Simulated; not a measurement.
Ra84+, configuration [He] 2s2.

Calculated with a radial shooting solver on a logarithmic mesh with Libxc functionals: scalar-relativistic Kohn-Sham, PBEsol, spin-polarised, spherical densities, finite nucleus; Fermi nuclear charge, rms radius 5.7211 fm.

Energy parts (hartree):
| part | energy |
|---|---|
| total | -10844.9040 |
| kinetic | 13897.9660 |
| electron-nucleus | -24909.5670 |
| Hartree | 250.2215 |
| exchange-correlation | -83.5245 |

Orbitals (lengths in bohr, moments of r in powers of bohr):
orbital	occ.	eigenvalue (hartree)	<r^2>	<r^4>	<1/r>
1s	2	-4244.759	0.0002941	2.429e-07	113.7
2s	2	-1064.603	0.004129	0.00002921	27.85

The highest occupied level is 2s at -28969 eV. The electron density at the nucleus is 4.724e+06 e/bohr^3 (large components only). For comparison, the ionisation energy in NIST's Atomic Spectra Database is 29050 eV (theoretical). In exact Kohn-Sham theory the highest level is minus the ionisation energy, but local and semilocal functionals leave it too shallow, through self-interaction and a potential that decays too fast; potentials with the right tail come closer.

Beside tabulated values, note that scalar-relativistic runs lack spin-orbit coupling.

Timing: the run behind this needed 0.05 s on one thread (processor not recorded).
